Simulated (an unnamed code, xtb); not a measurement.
One start relaxed at several levels (xtb for GFN2-xTB, else the unnamed code in def2-TZVPD with def2 ECPs; the unnamed code runs restricted): [TeO3F]−, start shape: trigonal monopyramidal, O at the apex.

```xyz
5

Te    -0.1378    -0.2373    -0.2652
O      0.4508     1.0104     1.0481
O     -0.2383     1.1639    -1.5514
O     -1.6539    -0.6537     0.8099
F      1.5793    -1.2833    -0.0411
```
Charge -1, spin multiplicity 1.

Bonds are judged by distance (1.2 times the sum of covalent radii, 1.32 for bridging hydrogen, 1.5 where pieces are held stiffly; atoms across a flat four-ring of two O, N, S or halogen bridges, and doubly bridged s-block atoms, are not joined).

| level | first stationary point | lowering from it (kcal/mol) | final structure | point group | F–Te bonds (Å) | O–Te bonds (Å) | lowest mode (cm⁻¹) | rough cost (core-s, shared machine) |
|---|---|---|---|---|---|---|---|---|
| GFN2-xTB | minimum | 0.0 | same bonds, four-coordinate with largest angles of 116° and 116° | C3v | 2.009 | 1.756 | 183 | - |
| PBE0-D3(BJ) | minimum | 0.0 | same bonds, four-coordinate with largest angles of 116° and 116° | C3v | 1.912 | 1.789 | 222 | 300 |
